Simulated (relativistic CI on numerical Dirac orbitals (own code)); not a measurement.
# Pa4+: resonant inelastic scattering at the N4,5 edge

Computed with this model: Dirac-Coulomb-Breit CI, separate exchange-only KLI orbitals for each configuration, model QED, valence Slater integrals scaled by 0.7, Kramers-Heisenberg scattering through one core-hole configuration in a parametric crystal field; configurations [Rn] 5f → [Kr] 4d9 4f14 5s2 5p6 5d10 5f2 6s2 6p6; 10 K; core-hole width 1.8 eV; summed over polarisations. Incident energies are the highest absorption maxima for each field (at most a few, so the weaker spin-orbit partner edge can be absent), on the computed scale of the free ion. Intensities are in per cent of the strongest line above 0.02 eV; levels within 1 cm⁻¹ are merged; final levels count from the ground level, the first row holds all elastic scattering, lines under 0.4 are left out and each table stops after 24 rows. The scale of the Slater integrals is a model choice and moves the terms in proportion.

Field parameters in Wybourne normalisation; cubic f-shell fields have B⁴₄ = √(5/14) B⁴₀ and B⁶₄ = −√(7/2) B⁶₀. The field is a parameter set, without covalency.

S is read from ⟨S²⟩ = S(S + 1).

Oh, B40 = -7220, B60 = 2510 cm⁻¹:

| Final level (eV) | Degeneracy | Irrep | S | 712.7 eV | 751.5 eV |
| --- | --- | --- | --- | --- | --- |
| 0.000 | 4 | Γ8 | 0.50 | 4809.7 | 1086.9 |
| 0.161 | 2 | Γ7 | 0.50 | 100.0 | 95.2 |
| 0.677 | 2 | Γ6 | 0.50 | 12.0 | 3.9 |
| 0.686 | 4 | Γ8 | 0.50 | 35.2 | 7.6 |
| 1.115 | 2 | Γ7 | 0.50 | 21.5 | 4.8 |

D3h, B20 = 2500, B40 = 0, B60 = 130, B66 = -580 cm⁻¹:

| Final level (eV) | Degeneracy | S | 712.7 eV | 751.5 eV |
| --- | --- | --- | --- | --- |
| 0.000 | 2 | 0.50 | 4909.9 | 1096.5 |
| 0.108 | 2 | 0.50 | 100.0 | 83.1 |
| 0.162 | 2 | 0.50 | 44.9 | 33.9 |
| 0.670 | 2 | 0.50 | 30.6 | 9.6 |
| 0.762 | 2 | 0.50 | 20.5 | 3.2 |
| 0.817 | 2 | 0.50 | 11.7 | 0.6 |
| 0.848 | 2 | 0.50 | 3.9 | 0.1 |

C2v, B20 = 2750, B22 = -1340, B40 = 110, B42 = -180, B44 = 2030, B60 = -2180, B62 = 940, B64 = -450, B66 = -860 cm⁻¹:

```tsv
Final level (eV)	Degeneracy	S	712.7 eV	751.5 eV
0.000	2	0.50	5291.2	1161.7
0.099	2	0.50	100.0	85.7
0.223	2	0.50	77.4	61.5
0.684	2	0.50	31.2	9.4
0.744	2	0.50	21.9	4.5
0.835	2	0.50	8.1	1.0
0.950	2	0.50	10.0	0.4
```

For the first field the strongest loss at the lowest incident energy is the level at 0.16 eV (S = 0.50, against 0.50 in the thermal ground state).
